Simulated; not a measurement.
def2 core potentials replace the inner electrons of In.

## As19In19H44 rod of 8 cages (charge 0, multiplicity 1)

Computed with PBE-D3(BJ)/def2-SVP.

The HOMO is -4.71 eV and the dipole moment is 44.67 D. The LUMO comes out as -3.67 eV, the HOMO–LUMO gap is 1.03 eV and the total energy is -46109.9735 Ha.

Bond lengths (Å): In1–As2 2.678, In1–As3 2.613, In1–As4 2.796, In1–H39 1.744, As2–In5 2.792, As2–In7 2.604, As2–H40 1.535, As3–In6 2.792, As3–In8 2.613, As3–In9 2.689, As4–In10 2.605, As4–In11 2.677, As4–H41 1.535, In5–As12 2.619, In5–As19 2.670, In5–H42 1.745, In6–As12 2.697, In6–H43 1.744, In6–H44 1.744, In7–As13 2.605, In7–As14 2.775, In7–As20 2.649, In8–As13 2.677, In8–As15 2.796, In8–H45 1.744, In9–As16 2.815, In9–H46 1.743, In9–H47 1.743, In10–As14 2.669, In10–As15 2.605, In10–As21 2.754, In11–As16 2.614, In11–As22 2.806, In11–H48 1.742, As12–In17 2.619, As12–In23 2.753, As13–In17 2.791, As13–H49 1.535, As14–H50 1.529, As14–H51 1.529, As15–In18 2.677, As15–H52 1.535, As16–In18 2.613, As16–In25 2.677, In17–As27 2.670, In17–H53 1.745, In18–As28 2.806, In18–H54 1.742, As19–In24 2.631, As19–In29 2.777, As19–H55 1.533, As20–In24 2.831, As20–H56 1.532, As20–H57 1.531, As21–In26 2.679, As21–H58 1.528, As21–H59 1.528, As22–In26 2.616, As22–In30 2.664, As22–H60 1.534, In23–As31 2.715, In23–H61 1.746, In23–H62 1.746, In24–As27 2.630, In24–H63 1.741, In25–As32 2.848, In25–H64 1.739, In25–H65 1.739, In26–As28 2.616, In26–As35 2.722, As27–In33 2.777, As27–H66 1.533, As28–In34 2.664, As28–H67 1.534, In29–As31 2.688, In29–H68 1.744, In29–H69 1.747, In30–As32 2.637, In30–As36 2.799, In30–H70 1.738, As31–In33 2.688, As31–H71 1.535, As32–In34 2.637, As32–H72 1.534, In33–H73 1.745, In33–H74 1.747, In34–As38 2.799, In34–H75 1.738, As35–In37 2.713, As35–H76 1.527, As35–H77 1.527, As36–In37 2.679, As36–H78 1.529, As36–H79 1.529, In37–As38 2.679, In37–H80 1.731, As38–H81 1.530, As38–H82 1.529. Bond angles (°): As2–In1–As3 108.6, As2–In1–As4 108.6, As2–In1–H39 112.7, As3–In1–As4 103.1, As3–In1–H39 121.4, As4–In1–H39 100.9, In1–As2–In5 111.6, In1–As2–In7 112.5, In1–As2–H40 107.4, In5–As2–In7 107.4, In5–As2–H40 114.6, In7–As2–H40 103.2, In1–As3–In6 104.4, In1–As3–In8 117.3, In1–As3–In9 110.5, In6–As3–In8 104.9, In6–As3–In9 108.8, In8–As3–In9 110.4, In1–As4–In10 110.4, In1–As4–In11 109.7, In1–As4–H41 114.9, In10–As4–In11 111.3, In10–As4–H41 103.4, In11–As4–H41 106.9, As2–In5–As12 100.6, As2–In5–As19 109.4, As2–In5–H42 102.0, As12–In5–As19 110.4, As12–In5–H42 120.8, As19–In5–H42 112.1, As3–In6–As12 107.4, As3–In6–H43 101.8, As3–In6–H44 101.7, As12–In6–H43 107.9, As12–In6–H44 107.8, H43–In6–H44 128.5, As2–In7–As13 110.9, As2–In7–As14 107.2, As2–In7–As20 111.4, As13–In7–As14 107.0, As13–In7–As20 111.3, As14–In7–As20 108.8, As3–In8–As13 108.6, As3–In8–As15 103.1, As3–In8–H45 121.4, As13–In8–As15 108.6, As13–In8–H45 112.8, As15–In8–H45 100.9, As3–In9–As16 107.4, As3–In9–H46 109.0, As3–In9–H47 109.1, As16–In9–H46 100.0, As16–In9–H47 100.1, H46–In9–H47 128.7, As4–In10–As14 109.3, As4–In10–As15 110.3, As4–In10–As21 109.0, As14–In10–As15 109.5, As14–In10–As21 109.7, As15–In10–As21 109.0, As4–In11–As16 107.4, As4–In11–As22 107.6, As4–In11–H48 113.6, As16–In11–As22 104.9, As16–In11–H48 121.8, As22–In11–H48 100.2, In5–As12–In6 112.9, In5–As12–In17 115.5, In5–As12–In23 103.8, In6–As12–In17 113.3, In6–As12–In23 106.2, In17–As12–In23 103.8, In7–As13–In8 112.6, In7–As13–In17 107.5, In7–As13–H49 103.2, In8–As13–In17 111.4, In8–As13–H49 107.4, In17–As13–H49 114.6, In7–As14–In10 111.3, In7–As14–H50 116.0, In7–As14–H51 116.0, In10–As14–H50 107.6, In10–As14–H51 107.6, H50–As14–H51 97.1, In8–As15–In10 110.4, In8–As15–In18 109.8, In8–As15–H52 114.9, In10–As15–In18 111.3, In10–As15–H52 103.3, In18–As15–H52 106.9, In9–As16–In11 106.3, In9–As16–In18 106.1, In9–As16–In25 106.2, In11–As16–In18 117.0, In11–As16–In25 110.3, In18–As16–In25 110.3, As12–In17–As13 100.7, As12–In17–As27 110.4, As12–In17–H53 120.8, As13–In17–As27 109.4, As13–In17–H53 102.0, As27–In17–H53 112.1, As15–In18–As16 107.4, As15–In18–As28 107.7, As15–In18–H54 113.5, As16–In18–As28 104.8, As16–In18–H54 121.8, As28–In18–H54 100.2, In5–As19–In24 119.4, In5–As19–In29 110.6, In5–As19–H55 105.8, In24–As19–In29 106.8, In24–As19–H55 103.9, In29–As19–H55 110.0, In7–As20–In24 115.3, In7–As20–H56 104.3, In7–As20–H57 104.2, In24–As20–H56 117.2, In24–As20–H57 117.3, H56–As20–H57 96.0, In10–As21–In26 112.4, In10–As21–H58 114.5, In10–As21–H59 114.5, In26–As21–H58 108.6, In26–As21–H59 108.5, H58–As21–H59 97.2, In11–As22–In26 113.5, In11–As22–In30 110.3, In11–As22–H60 114.9, In26–As22–In30 108.8, In26–As22–H60 103.3, In30–As22–H60 105.4, As12–In23–As31 100.9, As12–In23–H61 105.0, As12–In23–H62 105.0, As31–In23–H61 108.1, As31–In23–H62 108.1, H61–In23–H62 126.7, As19–In24–As20 101.6, As19–In24–As27 103.9, As19–In24–H63 122.1, As20–In24–As27 101.7, As20–In24–H63 101.4, As27–In24–H63 122.1, As16–In25–As32 101.1, As16–In25–H64 110.7, As16–In25–H65 110.7, As32–In25–H64 99.1, As32–In25–H65 99.1, H64–In25–H65 130.0, As21–In26–As22 106.7, As21–In26–As28 106.6, As21–In26–As35 109.6, As22–In26–As28 108.9, As22–In26–As35 112.4, As28–In26–As35 112.4, In17–As27–In24 119.4, In17–As27–In33 110.6, In17–As27–H66 105.8, In24–As27–In33 106.8, In24–As27–H66 103.9, In33–As27–H66 110.0, In18–As28–In26 113.5, In18–As28–In34 110.3, In18–As28–H67 114.9, In26–As28–In34 108.9, In26–As28–H67 103.3, In34–As28–H67 105.4, As19–In29–As31 92.5, As19–In29–H68 104.3, As19–In29–H69 103.9, As31–In29–H68 111.9, As31–In29–H69 111.4, H68–In29–H69 126.3, As22–In30–As32 102.0, As22–In30–As36 104.7, As22–In30–H70 117.8, As32–In30–As36 108.3, As32–In30–H70 121.3, As36–In30–H70 101.4, In23–As31–In29 118.8, In23–As31–In33 118.8, In23–As31–H71 99.9, In29–As31–In33 114.6, In29–As31–H71 99.1, In33–As31–H71 99.1, In25–As32–In30 112.7, In25–As32–In34 112.6, In25–As32–H72 110.7, In30–As32–In34 115.9, In30–As32–H72 101.9, In34–As32–H72 101.9, As27–In33–As31 92.5, As27–In33–H73 104.3, As27–In33–H74 103.9, As31–In33–H73 111.9, As31–In33–H74 111.5, H73–In33–H74 126.3, As28–In34–As32 102.0, As28–In34–As38 104.6, As28–In34–H75 117.8, As32–In34–As38 108.5, As32–In34–H75 121.3, As38–In34–H75 101.4, In26–As35–In37 119.9, In26–As35–H76 109.6, In26–As35–H77 109.6, In37–As35–H76 109.3, In37–As35–H77 109.2, H76–As35–H77 96.8, In30–As36–In37 128.5, In30–As36–H78 110.8, In30–As36–H79 108.9, In37–As36–H78 105.3, In37–As36–H79 102.6, H78–As36–H79 95.6, As35–In37–As36 95.5, As35–In37–As38 95.5, As35–In37–H80 117.1, As36–In37–As38 95.5, As36–In37–H80 123.2, As38–In37–H80 123.2, In34–As38–In37 128.4, In34–As38–H81 110.8, In34–As38–H82 108.9, In37–As38–H81 105.3, In37–As38–H82 102.7, H81–As38–H82 95.6.
